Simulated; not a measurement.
Reactions of H$_{4}$MgOSi, SMILES `[MgH][O][SiH3]`.

Calculated with an electronic-structure code (gas phase, PBE0-D4/def2-TZVP geometries, no zero-point term in ΔE). CCSD(T)/CBS adds triple-zeta CCSD(T) − MP2 to the extrapolated MP2 energy (def2 sets, frozen cores). This one scheme is used for every species. For Mg outer-core shells are correlated without core-valence functions, which leaves a few kJ/mol of doubt a bond. Scalar relativity is left out up to krypton. One conformer a species, not always the lowest.

**Question.** Order these by ΔE at CCSD(T)/CBS, lowest first. (Best estimate.)
A. `[MgH][O][SiH3]` + NH₃ → `[NH2][MgH]` + `O[SiH3]`
B. `[MgH][O][SiH3]` + `CS[SiH](N)F` → `C[S][Mg][O][SiH3]` + `N[SiH2]F`
C. `[MgH][O][SiH3]` + `C[SiH2]F` → `F[SiH2][SiH3]` + `C[O][MgH]`
D. `[MgH][O][SiH3]` + `O[CH2][ZnH]` → `[SiH3]O[CH2][ZnH]` + `[OH][MgH]`
E. `[MgH][O][SiH3]` + `OC(O)(O)F` → `OC(O)(F)O[SiH3]` + `[OH][MgH]`
F. `[MgH][O][SiH3]` + `N[SiH](N)N` → `N[SiH](N)N[SiH3]` + `[OH][MgH]`
G. `[MgH][O][SiH3]` + H₂ → `[MgH2]` + `O[SiH3]`

**Answer.** B (-0.49 eV), D (+0.27 eV), E (+0.37 eV), F (+0.69 eV), A (+1.10 eV), G (+1.54 eV), C (+2.49 eV).

Largest T1 diagnostic: 0.014, for `O[CH2][ZnH]`.

Wall-clock times of runs on species here: PBE0-D4/def2-TZVP vibrational analysis (16 runs), 0.15 s to 2.2 min each. They ran on 2 to 4 threads of various AMD EPYC, Arm Neoverse and Intel Xeon processors (where recorded), plus one NVIDIA H100 GPU for one of the runs. Some shared hosts and GPUs; development build.
